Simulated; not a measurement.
`C[O][SnH2][SeH]` + `[AlH2][SiH2]Cl` → `C[SiH]([AlH2])Cl` + `[OH][SnH2][SeH]`  (formal exchange of groups at a C–O bond)

Gas-phase electronic energies from the program, PBE0-D4/def2-TZVP geometries. CCSD(T)/CBS is the MP2 limit (def2-TZVPP, def2-QZVPP) plus CCSD(T) − MP2 in def2-TZVPP, frozen cores. Functionals use def2-TZVPP. B3LYP here is the variant with VWN-RPA as its local correlation; programs differ in this. HSE06 is defined as in plane-wave codes. Elements past krypton have def2 core potentials. For Se, Sn outer-core shells are correlated without core-valence functions, which leaves a few kJ/mol of doubt a bond. Scalar relativity is left out up to krypton. Each species was taken in one conformer, which may not be the lowest.

```csv
level,ΔE (kcal/mol),difference from CCSD(T)/CBS
BLYP-D4,-22.3,2.1
r2SCAN-D4,-24.6,-0.2
B97M-V,-24.4,0.0
r2SCANh-D4,-24.8,-0.4
PBE-QIDH,-25.1,-0.7
PBE,-23.9,0.5
B3LYP,-22.8,1.6
HSE06,-24.4,0.0
MP2/def2-SVP,-21.5,2.9
MP2/def2-TZVPP,-25.6,-1.2
CCSD(T)/CBS,-24.4,0
```

Largest T1 diagnostic among the species: 0.012.

In def2-TZVPP, CCSD(T) changes the Hartree–Fock value by −2.3 kcal/mol (the triples alone add −0.1 kcal/mol) and MP2 changes it by −4.0 kcal/mol. At CCSD(T), def2-SVP lies +5.1 kcal/mol from the extrapolated value and def2-TZVPP +0.6 kcal/mol.

CCSD(T)/CBS has its own doubt, a few kJ/mol and more with outer-core shells, so smaller differences from it don't rank the levels.

Wall times of runs on species here (7 to 10 atoms): BLYP-D4/def2-TZVPP single point (4 runs), 2.1 to 4.4 s each; PBE0-D4/def2-TZVP vibrational analysis (4 runs), 69 s to 7.6 min each. They ran on 2 threads of Arm Neoverse V1 (where recorded). Some hosts were shared with other jobs. The program was a development build.
